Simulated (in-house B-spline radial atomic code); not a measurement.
Ionisation energies with and without relativity, with size and susceptibility from the Dirac run. Dirac energy differences include first-order Breit, QED and recoil terms. NIST's values go from ground level to ground level; the uncertainty of those that are theory runs from under 0.1 % in few-electron ions to several per cent in heavy many-electron ones. Computed with a B-spline radial code for spherical atoms: non-relativistic Hartree-Fock and Dirac-Hartree-Fock, averages of the configuration (point nuclei without relativity, finite nuclei with it).

For ions that NIST doesn't list, the configuration is carried over from the isoelectronic series.

```tsv
ion	configuration	configuration after	ionisation non-relativistic (eV)	ionisation Dirac Breit and QED (eV)	tabulated value (eV)	tabulated kind	radius at density 0.001 (bohr)	diamagnetic susceptibility (10⁻⁶ cm³/mol)
S3+	[Ne] 3s2 3p1	[Ne] 3s2	46.47	46.46	47.222	semi-empirical	3.116	-8.3932
Ni3+	[Ar] 3d7	[Ar] 3d6	55.48	55.12	54.92	semi-empirical	2.618	-10.125
Dy3+	[Xe] 4f9	[Xe] 4f8	45.76	40.59	41.23	semi-empirical	3.177	-26.947
Hf3+	[Xe] 4f14 5d1	[Xe] 4f14	?	?	?	semi-empirical	?	?
Pb3+	[Xe] 4f14 5d10 6s1	[Xe] 4f14 5d10	?	?	?	measured	?	?
Rn3+	[Xe] 4f14 5d10 6s2 6p3	[Xe] 4f14 5d10 6s2 6p2	38.03	39.04	36.9	tabulated theory	3.802	-38.722
Ac3+	[Xe] 4f14 5d10 6s2 6p6	[Xe] 4f14 5d10 6s2 6p5	?	?	?	semi-empirical	?	?
Cf3+	[Rn] 5f9	[Rn] 5f8	46.51	37.42	37.7	semi-empirical	3.367	-38.792
No3+	[Rn] 5f13	[Rn] 5f12	52.57	41.73	41.5	semi-empirical	3.237	-36.98
Og3+	[Rn] 5f14 6d10 7s2 7p3	[Rn] 5f14 6d10 7s2 7p2	34.51	37.35	-	-	3.984	-51.951
```

Fill in the row of Hf3+.

ionisation non-relativistic (eV): 32.98; ionisation Dirac Breit and QED (eV): 31.97; tabulated value (eV): 33.37; radius at density 0.001 (bohr): 3.282; diamagnetic susceptibility (10⁻⁶ cm³/mol): -26.502.

Fill in the row of Pb3+.

ionisation non-relativistic (eV): 35.88; ionisation Dirac Breit and QED (eV): 40.51; tabulated value (eV): 42.33256; radius at density 0.001 (bohr): 3.402; diamagnetic susceptibility (10⁻⁶ cm³/mol): -31.236.

Fill in the row of Ac3+.

ionisation non-relativistic (eV): 45.05; ionisation Dirac Breit and QED (eV): 46.35; tabulated value (eV): 44.8; radius at density 0.001 (bohr): 3.705; diamagnetic susceptibility (10⁻⁶ cm³/mol): -41.409.

Run times: 40 timed runs behind this took 0.03 to 2.4 s of wall time each (median 0.45 s), on one thread (processor not recorded).
